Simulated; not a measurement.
Values are calculated unless marked as measured or tabulated.
Ionisation ladder of titanium, from Ti XII to Ti XIV. Each ion is in the ground configuration listed by NIST, and IE = E(next ion) - E(this ion). Level of theory: scalar-relativistic Kohn-Sham, r2SCAN, spin-polarised, spherical densities, finite nucleus; open shells are filled with parallel spins first; meta-GGA in the generalised Kohn-Sham scheme; Fermi nuclear charge, rms radius 3.5921 fm (a radial shooting solver on a logarithmic mesh with Libxc functionals).

| species | configuration | IE, Delta-SCF (eV) | <r> HOMO (bohr) | IE, NIST (eV) | kind | error (eV) |
|---|---|---|---|---|---|---|
| Ti XII | [Ne] 3s1 | 291.29 | 0.850 | 291.50 | semi-emp. | -0.2 |
| Ti XIII | [Ne] | 793.09 | 0.284 | 787.67 | exp. | +5.4 |
| Ti XIV | [He] 2s2 2p5 | 866.42 | 0.278 | 864 | semi-emp. | +2.4 |

Reference values: NIST Atomic Spectra Database (exp. = measured, semi-emp. = semi-empirical, theory = theoretical value adopted there). The ionisation energy per charge of the ion left behind rises most, in proportion, at Ti XIII ([Ne]), from 24.274 to 61.007 eV. Against the entries that are not theoretical the mean signed error is +0.3 % and the largest +0.7 %. Open shells are spherical and high-spin; term and fine-structure splittings are not resolved.

Run times: 4 timed runs behind this took 0.05 to 2.3 s of wall time each, on one thread (processor not recorded).
